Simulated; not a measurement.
Consider the formal loss of a carbene: `CBN(C)[SiH3]` → `BN(C)[SiH3]` + `[CH2]` (triplet).

Program: an electronic-structure code. Geometries: PBE0-D4/def2-TZVP. ΔE: electronic, gas phase. CCSD(T)/CBS adds triple-zeta CCSD(T) − MP2 to the extrapolated MP2 energy (def2 sets, frozen cores). This one scheme is used for every species. DFT in def2-TZVPP. B3LYP here is the variant with VWN-RPA as its local correlation; programs differ in this. HSE06 is defined as in plane-wave codes. Triplets are unrestricted, without spin–orbit coupling. One conformer a species, not always the lowest.

`CBN(C)[SiH3]`:

```xyz
15

C    -0.738    0.970   -1.886
B    -0.907    0.445   -0.418
N     0.089   -0.173    0.360
C     1.450   -0.420   -0.097
Si   -0.235   -0.706    1.992
H    -1.495    0.506   -2.527
H     0.236    0.822   -2.356
H    -0.961    2.043   -1.910
H    -1.979    0.575    0.113
H     2.178    0.114    0.524
H     1.694   -1.487   -0.049
H     1.580   -0.091   -1.126
H    -1.640   -0.413    2.348
H     0.035   -2.167    2.098
H     0.693   -0.017    2.932
```

`BN(C)[SiH3]`:

```xyz
12

B     1.408   -0.651   -0.538
N     0.252   -0.074   -0.011
C     0.243    0.583    1.291
Si   -1.276   -0.089   -0.865
H     1.362   -1.178   -1.612
H     2.426   -0.608    0.095
H     1.238    0.537    1.734
H    -0.049    1.634    1.202
H    -0.462    0.097    1.973
H    -2.300   -0.777   -0.031
H    -1.107   -0.784   -2.159
H    -1.736    1.310   -1.077
```

`[CH2]` (triplet):

Cartesian coordinates in Å:
```
C 0.261 -0.010 -0.089
H -0.225 0.923 -0.331
H -0.036 -0.913 0.420
```

| level | ΔE (eV) | difference from CCSD(T)/CBS |
| --- | --- | --- |
| PBE-D4 | 5.02 | 0.09 |
| revPBE-D4 | 4.87 | -0.06 |
| BLYP-D4 | 4.84 | -0.09 |
| B97M-V | 5.00 | 0.07 |
| PBE0-D4 | 4.93 | 0.00 |
| B3LYP-D4 | 4.85 | -0.08 |
| r2SCANh-D4 | 4.71 | -0.22 |
| r2SCAN0-D4 | 4.69 | -0.24 |
| HSE06-D4 | 4.93 | 0.00 |
| BHLYP-D4 | 4.73 | -0.20 |
| CAM-B3LYP-D4 | 4.90 | -0.03 |
| ωB97X-V | 5.03 | 0.10 |
| ωB97M-V | 4.96 | 0.03 |
| B2PLYP | 4.82 | -0.11 |
| PBE-QIDH | 4.90 | -0.03 |
| PBE | 4.95 | 0.02 |
| r2SCAN | 4.71 | -0.22 |
| PBE0 | 4.87 | -0.06 |
| B3LYP | 4.75 | -0.18 |
| r2SCANh | 4.69 | -0.24 |
| r2SCAN0 | 4.66 | -0.27 |
| BHLYP | 4.65 | -0.28 |
| CAM-B3LYP | 4.84 | -0.09 |
| LC-ωPBE | 4.82 | -0.11 |
| RPA@PBE/def2-TZVPP | 4.69 | -0.24 |
| HF/def2-SVP | 3.43 | -1.50 |
| MP2/def2-SVP | 4.82 | -0.11 |
| CCSD/def2-SVP | 4.63 | -0.30 |
| CCSD(T)/def2-SVP | 4.71 | -0.22 |
| HF/def2-TZVPP | 3.34 | -1.59 |
| MP2/def2-TZVPP | 4.94 | 0.01 |
| SCS-MP2/def2-TZVPP | 4.92 | -0.01 |
| CCSD/def2-TZVPP | 4.69 | -0.24 |
| CCSD(T)/def2-TZVPP | 4.81 | -0.12 |
| HF/def2-QZVPP | 3.34 | -1.59 |
| MP2/def2-QZVPP | 5.01 | 0.08 |
| SCS-MP2/def2-QZVPP | 5.00 | 0.07 |
| HF/CBS(def2) | 3.34 | -1.59 |
| MP2/CBS(def2) | 5.07 | 0.14 |
| CCSD/CBS(def2) | 4.81 | -0.12 |
| CCSD(T)/CBS | 4.93 | 0 |

Q: What do rigid-rotor, harmonic-oscillator terms from PBE0-D4/def2-TZVP frequencies (298.15 K, 1 bar) make of the CCSD(T)/CBS value? (An estimate is asked.)

A: the program gave: ΔZPE = -0.29 eV, ΔH = +4.68 eV, ΔS = 147 J/(mol·K), ΔG = +4.23 eV. Open shells count their whole term as degenerate.

Largest T1 diagnostic among the species: 0.012.

Leaving LDA and LC-ωPBE aside and taking each functional with its dispersion term where it has one, the values spread over 0.34 eV, from r2SCAN0-D4 to ωB97X-V. LDA lies +0.80 eV from PBE without D4. The D4 term adds +0.11 eV with B3LYP and +0.06 eV with PBE0; it sums over pairs of atoms, weighted by their polarisabilities, and B3LYP, whose exchange is more repulsive, gets the larger term. From PBE to PBE0 (25 % exact exchange), in def2-TZVPP and without D4, ΔE moves by −0.08 eV.

CCSD(T)/CBS has its own doubt, a few kJ/mol and more with outer-core shells, so smaller differences from it don't rank the levels.

Wall-clock times of runs on species here (3 to 15 atoms): LC-wPBE/def2-TZVPP single point (2 runs), 0.55 to 3.2 s each; PBE0-D4/def2-TZVPP single point (3 runs), 0.5 to 4.9 s each; r2SCAN0-D4/def2-TZVPP single point (3 runs), 0.81 to 8.5 s each; CCSD(T)/def2-SVP single point (3 runs), 0.46 to 7 s each; wB97M-V/def2-TZVPP single point (3 runs), 1.6 to 21 s each; CCSD(T)/def2-TZVPP single point (3 runs), 1 s to 11 min each. They ran on 2 to 4 threads of AMD EPYC 7B13 or AMD EPYC 7R13 (where recorded). Some hosts were shared with other jobs. The program was a development build.
